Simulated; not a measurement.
Results of a calculation; reference values are marked as such.
Species: Pa4+. Configuration: [Rn] 5f1.

Code: a radial shooting solver on a logarithmic mesh with Libxc functionals. Model: Dirac Kohn-Sham, PBE, spin-unpolarised, spherical densities, point nucleus; open shells fill j = l - 1/2 first.

Energy parts (hartree):
part                       energy
total                 -27299.5604
kinetic                33307.8854
electron-nucleus      -70221.3417
Hartree                10081.8396
exchange-correlation    -467.9437

Orbitals (lengths in bohr, moments of r in powers of bohr):
| orbital | occ. | eigenvalue (hartree) | <r^4> |
|---|---|---|---|
| 1s1/2 | 2 | -4146.483 | 2.070e-07 |
| 2s1/2 | 2 | -772.2652 | 0.00002828 |
| 2p1/2 | 2 | -744.2511 | 0.00001625 |
| 2p3/2 | 4 | -610.9413 | 0.00003017 |
| 3s1/2 | 2 | -195.2213 | 0.001007 |
| 3p1/2 | 2 | -182.5382 | 0.0008570 |
| 3p3/2 | 4 | -151.9110 | 0.001346 |
| 3d3/2 | 4 | -131.8311 | 0.0008547 |
| 3d5/2 | 6 | -125.5855 | 0.0009731 |
| 4s1/2 | 2 | -50.40291 | 0.02059 |
| 4p1/2 | 2 | -44.71666 | 0.02106 |
| 4p3/2 | 4 | -36.77693 | 0.03182 |
| 4d3/2 | 4 | -27.72152 | 0.03370 |
| 4d5/2 | 6 | -26.25784 | 0.03780 |
| 4f5/2 | 6 | -14.37092 | 0.04144 |
| 4f7/2 | 8 | -13.99357 | 0.04384 |
| 5s1/2 | 2 | -12.16955 | 0.3798 |
| 5p1/2 | 2 | -9.98602 | 0.4604 |
| 5p3/2 | 4 | -8.13486 | 0.7000 |
| 5d3/2 | 4 | -4.94359 | 1.208 |
| 5d5/2 | 6 | -4.66901 | 1.368 |
| 6s1/2 | 2 | -2.97597 | 8.390 |
| 6p1/2 | 2 | -2.32708 | 12.71 |
| 6p3/2 | 4 | -1.99126 | 19.61 |
| 5f5/2 | 1 | -1.40218 | 9.436 |
| 5f7/2 | 0 | -1.37094 | 10.18 |

The highest occupied level is 5f5/2 at -38.155 eV. The density falls to 0.001 e/bohr^3 at r = 3.47 bohr.

The run behind this needed 0.36 s (wall time) on one thread (processor not recorded).
